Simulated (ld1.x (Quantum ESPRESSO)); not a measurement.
**Building the TM potential for Sb (LDA (PZ), scalar-relativistic).**

ld1.x (Quantum ESPRESSO) 7.5 was run on this input:

```
&input
   title='Sb', zed=51., rel=1, dft='PZ', iswitch=3,
   config='[Kr] 4d10 5s2 5p3 5d-2',
   nld=3, rlderiv=2.25, eminld=-3.0, emaxld=5.0, deld=0.02
 /
 &inputp
   pseudotype=2, tm=.true., lloc=2,
   nlcc=.true., rcore=1.10,
   file_pseudopw='Sb.UPF', file_wfcaegen='ae.wfc', file_wfcncgen='nc.wfc', file_beta='beta', file_chi='chi'
 /
3
5S  1  0   2.00   0.00  1.35  1.35  0.0
5P  2  1   3.00   0.00  2.05  2.05  0.0
5D  3  2  -2.00   0.40  1.95  1.95  0.0
 &test
   configts(1)='5s2 5p3'
 /
```

Command:

```bash
ld1.x < Sb.in > Sb.out
```

Output (shortened: banner, matrices, multipoles, cross overlaps and the repeated all-electron block are left out):

```
Program LD1 v.7.5
     --------------------------- All-electron run ----------------------------

     Sb
     scalar relativistic calculation

     atomic number is 51.00
     dft =PZ   lsd =0 sic =0 latt =0  beta=0.20 tr2=1.0E-14
     Exchange-correlation= PZ
                           (   1   1   0   0   0   0   0)
     mesh =1243 r(mesh) =  98.80758 a.u. xmin = -7.00 dx = 0.01250
     1 Ry =  13.60569312 eV, c = 137.03599908

     n l     nl                  e(Ry)          e(Ha)          e(eV)
     1 0     1S 1( 2.00)     -2224.8649     -1112.4325    -30270.8293
     2 0     2S 1( 2.00)      -338.6284      -169.3142     -4607.2746
     2 1     2P 1( 6.00)      -304.1831      -152.0916     -4138.6221
     3 0     3S 1( 2.00)       -66.3504       -33.1752      -902.7430
     3 1     3P 1( 6.00)       -55.1211       -27.5606      -749.9614
     4 0     4S 1( 2.00)       -10.9139        -5.4569      -148.4905
     4 1     4P 1( 6.00)        -7.4675        -3.7337      -101.6004
     3 2     3D 1(10.00)       -37.9345       -18.9673      -516.1256
     4 2     4D 1(10.00)        -2.4660        -1.2330       -33.5520
     5 0     5S 1( 2.00)        -0.9620        -0.4810       -13.0887
     5 1     5P 1( 3.00)        -0.3674        -0.1837        -4.9986

     final scf error:  8.4E-15 reached in  36 iterations

     Etot =  -12951.934048 Ry,   -6475.967024 Ha, -176220.040001 eV

     Ekin =   13543.041591 Ry,    6771.520796 Ha,  184262.467844 eV
     Encl =  -31335.967830 Ry,  -15667.983915 Ha, -426347.562012 eV
     Eh   =    5170.137657 Ry,    2585.068829 Ha,   70343.306368 eV
     Exc  =    -329.145466 Ry,    -164.572733 Ha,   -4478.252201 eV

     normalization and overlap integrals

     s(1S/1S) =  1.000000  <r> =   0.0284  <r2> =    0.0011  r(max) =   0.0184
     s(2S/2S) =  1.000000  <r> =   0.1227  <r2> =    0.0178  r(max) =   0.1034
     s(2P/2P) =  1.000000  <r> =   0.1072  <r2> =    0.0140  r(max) =   0.0826
     s(3S/3S) =  1.000000  <r> =   0.3311  <r2> =    0.1253  r(max) =   0.2991
     s(3P/3P) =  1.000000  <r> =   0.3292  <r2> =    0.1257  r(max) =   0.2954
     s(4S/4S) =  1.000000  <r> =   0.7907  <r2> =    0.7075  r(max) =   0.7266
     s(4P/4P) =  1.000000  <r> =   0.8524  <r2> =    0.8302  r(max) =   0.7639
     s(3D/3D) =  1.000000  <r> =   0.3056  <r2> =    0.1108  r(max) =   0.2449
     s(4D/4D) =  1.000000  <r> =   1.0318  <r2> =    1.2597  r(max) =   0.8442
     s(5S/5S) =  1.000000  <r> =   2.2156  <r2> =    5.5952  r(max) =   1.8789
     s(5P/5P) =  1.000000  <r> =   2.9038  <r2> =    9.8247  r(max) =   2.3237

     ------------------------ End of All-electron run ------------------------

     --------------------- Generating NC pseudopotential ---------------------

      Generating local pot.: lloc=2, matching radius rcloc =   1.9500

      Computing core charge for nlcc:

       r > 1.11 : true rho core
       r < 1.11 : rho core = a sin(br)/r    a=  22.78  b=   2.28

      Integrated core pseudo-charge :  16.59

      Wfc   5S  rcut= 1.341  Using Troullier-Martins method

      Wfc   5P  rcut= 2.051  Using Troullier-Martins method

     ------------------- End of pseudopotential generation -------------------

     Computing logarithmic derivative in   2.25228
     Computing logarithmic derivative in   2.25228
     Computing the partial wave expansion
     R is outside the sphere for l=    0 j= 0.00
     R is outside the sphere for l=    1 j= 0.00
       no projector for channel:   2

     ---------------------- Testing the pseudopotential ----------------------

     Sb
     scalar relativistic calculation

     atomic number is 51.00   valence charge is  5.00
     dft =PZ   lsd =0 sic =0 latt =0  beta=0.20 tr2=1.0E-14
     mesh =1243 r(mesh) =  98.80758 xmin = -7.00 dx = 0.01250

     n l     nl             e AE (Ry)        e PS (Ry)    De AE-PS (Ry)
     1 0     5S   1( 2.00)       -0.96200       -0.96198       -0.00002
     2 1     5P   1( 3.00)       -0.36739       -0.36739       -0.00000

     eps = 2.1E-16  iter =  4

     Etot =  -12951.934048 Ry,   -6475.967024 Ha, -176220.040001 eV
     Etotps =   -40.806085 Ry,     -20.403043 Ha,    -555.195073 eV

     Ekin =       4.273772 Ry,       2.136886 Ha,      58.147626 eV
     Encl =     -17.565383 Ry,      -8.782691 Ha,    -238.989209 eV
     Ehrt =       8.614988 Ry,       4.307494 Ha,     117.212890 eV
     Ecxc =     -33.244749 Ry,     -16.622375 Ha,    -452.317858 eV
     (Ecc =     -29.663575 Ry,     -14.831788 Ha,    -403.593503 eV)
     Epseu=      -2.884713 Ry,      -1.442357 Ha,     -39.248522 eV

     ---------------------- End of pseudopotential test ----------------------
```

Note: ghost states, extra bound levels that the all-electron valence spectrum of the same l lacks: s at -1418.7 eV, p at -212.4 eV. A true bound ghost makes a file unfit for plane-wave use.

Generation and configuration tests took about 1.5 s on one core of a shared server CPU.

Transferability test of the new file with ld1.x, input:

```
&input
   title='Sb', zed=51., rel=1, dft='PZ', iswitch=2,
   config='[Kr] 4d10 5s2 5p3 5d-2'
 /
 &test
   file_pseudo='Sb.UPF', nconf=10,
   configts(1)='5s2 5p3',
   configts(2)='5s2 5p2',
   configts(3)='5s2 5p1',
   configts(4)='5s2 5p0',
   configts(5)='5s0 5p5',
   configts(6)='5s2 5p2.5',
   configts(7)='5s1 5p4',
   configts(8)='5s1 5p3',
   configts(9)='5s2 5p3', lsdts(9)=1,
   configts(10)='5s2 5p2', lsdts(10)=1
 /
```

```bash
ld1.x < Sb.test.in > Sb.test.out
```

Pseudopotential blocks of its output, shortened (energy terms left out):

```
     ---------------------- Testing the pseudopotential ----------------------

     n l     nl             e AE (Ry)        e PS (Ry)    De AE-PS (Ry)
     1 0     5S   1( 2.00)       -0.96200       -0.96198       -0.00002
     2 1     5P   1( 3.00)       -0.36739       -0.36739       -0.00000

     eps = 2.5E-16  iter =  4

     Etot =  -12951.934048 Ry,   -6475.967024 Ha, -176220.040001 eV
     Etotps =   -40.806085 Ry,     -20.403043 Ha,    -555.195073 eV

     ---------------------- End of pseudopotential test ----------------------

          ---------------------- Testing the pseudopotential ----------------------

     n l     nl             e AE (Ry)        e PS (Ry)    De AE-PS (Ry)
     1 0     5S   1( 2.00)       -1.54031       -1.54191        0.00161
     2 1     5P   1( 2.00)       -0.89919       -0.90022        0.00103

     eps = 2.4E-16  iter =  7

     Etot =  -12951.307777 Ry,   -6475.653888 Ha, -176211.519150 eV
     Etotps =   -40.179272 Ry,     -20.089636 Ha,    -546.666843 eV
     dEtot_ae =       0.626271 Ry
     dEtot_ps =       0.626813 Ry,   Delta E=      -0.000542 Ry

     ---------------------- End of pseudopotential test ----------------------

          ---------------------- Testing the pseudopotential ----------------------

     n l     nl             e AE (Ry)        e PS (Ry)    De AE-PS (Ry)
     1 0     5S   1( 2.00)       -2.19172       -2.19788        0.00616  !
     2 1     5P   1( 1.00)       -1.50031       -1.50463        0.00432

     eps = 2.8E-16  iter =  7

     Etot =  -12950.113182 Ry,   -6475.056591 Ha, -176195.265860 eV
     Etotps =   -38.981946 Ry,     -19.490973 Ha,    -530.376399 eV
     dEtot_ae =       1.820866 Ry
     dEtot_ps =       1.824139 Ry,   Delta E=      -0.003273 Ry

     ---------------------- End of pseudopotential test ----------------------

          ---------------------- Testing the pseudopotential ----------------------

     n l     nl             e AE (Ry)        e PS (Ry)    De AE-PS (Ry)
     1 0     5S   1( 2.00)       -2.89570       -2.91092        0.01522  !
     2 1     5P   1( 0.00)       -2.15062       -2.16217        0.01155  !

     eps = 2.6E-15  iter =  7

     Etot =  -12948.291508 Ry,   -6474.145754 Ha, -176170.480726 eV
     Etotps =   -37.152307 Ry,     -18.576153 Ha,    -505.482883 eV
     dEtot_ae =       3.642540 Ry
     dEtot_ps =       3.653779 Ry,   Delta E=      -0.011239 Ry

     ---------------------- End of pseudopotential test ----------------------

          ---------------------- Testing the pseudopotential ----------------------

     n l     nl             e AE (Ry)        e PS (Ry)    De AE-PS (Ry)
     1 0     5S   1( 0.00)       -1.07588       -1.08860        0.01272  !
     2 1     5P   1( 5.00)       -0.44785       -0.44911        0.00126

     eps = 7.2E-16  iter =  7

     Etot =  -12950.710604 Ry,   -6475.355302 Ha, -176203.394208 eV
     Etotps =   -39.571597 Ry,     -19.785798 Ha,    -538.398999 eV
     dEtot_ae =       1.223443 Ry
     dEtot_ps =       1.234489 Ry,   Delta E=      -0.011045 Ry

     ---------------------- End of pseudopotential test ----------------------

          ---------------------- Testing the pseudopotential ----------------------

     n l     nl             e AE (Ry)        e PS (Ry)    De AE-PS (Ry)
     1 0     5S   1( 2.00)       -1.24024       -1.24075        0.00051
     2 1     5P   1( 2.50)       -0.62301       -0.62333        0.00032

     eps = 5.9E-16  iter =  6

     Etot =  -12951.687450 Ry,   -6475.843725 Ha, -176216.684864 eV
     Etotps =   -40.559364 Ry,     -20.279682 Ha,    -551.838263 eV
     dEtot_ae =       0.246598 Ry
     dEtot_ps =       0.246721 Ry,   Delta E=      -0.000123 Ry

     ---------------------- End of pseudopotential test ----------------------

          ---------------------- Testing the pseudopotential ----------------------

     n l     nl             e AE (Ry)        e PS (Ry)    De AE-PS (Ry)
     1 0     5S   1( 1.00)       -1.02109       -1.02693        0.00584  !
     2 1     5P   1( 4.00)       -0.40912       -0.40958        0.00046

     eps = 7.7E-17  iter =  7

     Etot =  -12951.330682 Ry,   -6475.665341 Ha, -176211.830795 eV
     Etotps =   -40.200049 Ry,     -20.100025 Ha,    -546.949535 eV
     dEtot_ae =       0.603366 Ry
     dEtot_ps =       0.606036 Ry,   Delta E=      -0.002670 Ry

     ---------------------- End of pseudopotential test ----------------------

          ---------------------- Testing the pseudopotential ----------------------

     n l     nl             e AE (Ry)        e PS (Ry)    De AE-PS (Ry)
     1 0     5S   1( 1.00)       -1.60138       -1.60994        0.00856  !
     2 1     5P   1( 3.00)       -0.94626       -0.94844        0.00218

     eps = 4.3E-17  iter =  7

     Etot =  -12950.659650 Ry,   -6475.329825 Ha, -176202.700943 eV
     Etotps =   -39.527679 Ry,     -19.763840 Ha,    -537.801472 eV
     dEtot_ae =       1.274397 Ry
     dEtot_ps =       1.278406 Ry,   Delta E=      -0.004009 Ry

     ---------------------- End of pseudopotential test ----------------------

          ---------------------- Testing the pseudopotential ----------------------

     n l     nl             e AE (Ry)        e PS (Ry)    De AE-PS (Ry)
     1 0     5S   1( 1.00)       -0.99735       -0.99715       -0.00020
     2 1     5P   1( 3.00)       -0.40429       -0.40427       -0.00003
     1 0     5S   2( 1.00)       -0.88786       -0.88842        0.00055
     2 1     5P   2( 0.00)       -0.29253       -0.29285        0.00032

     eps = 3.0E-16  iter =  6

     Etot =  -12952.014311 Ry,   -6476.007156 Ha, -176221.132047 eV
     Etotps =   -40.886173 Ry,     -20.443087 Ha,    -556.284725 eV
     dEtot_ae =      -0.080264 Ry
     dEtot_ps =      -0.080088 Ry,   Delta E=      -0.000176 Ry

     ---------------------- End of pseudopotential test ----------------------

          ---------------------- Testing the pseudopotential ----------------------

     n l     nl             e AE (Ry)        e PS (Ry)    De AE-PS (Ry)
     1 0     5S   1( 1.00)       -1.57409       -1.57557        0.00148
     2 1     5P   1( 2.00)       -0.93426       -0.93526        0.00101
     1 0     5S   2( 1.00)       -1.48844       -1.49063        0.00219
     2 1     5P   2( 0.00)       -0.84484       -0.84628        0.00144

     eps = 2.3E-15  iter =  9

     Etot =  -12951.351223 Ry,   -6475.675612 Ha, -176212.110275 eV
     Etotps =   -40.222551 Ry,     -20.111276 Ha,    -547.255691 eV
     dEtot_ae =       0.582824 Ry
     dEtot_ps =       0.583534 Ry,   Delta E=      -0.000710 Ry

     ---------------------- End of pseudopotential test ----------------------
```
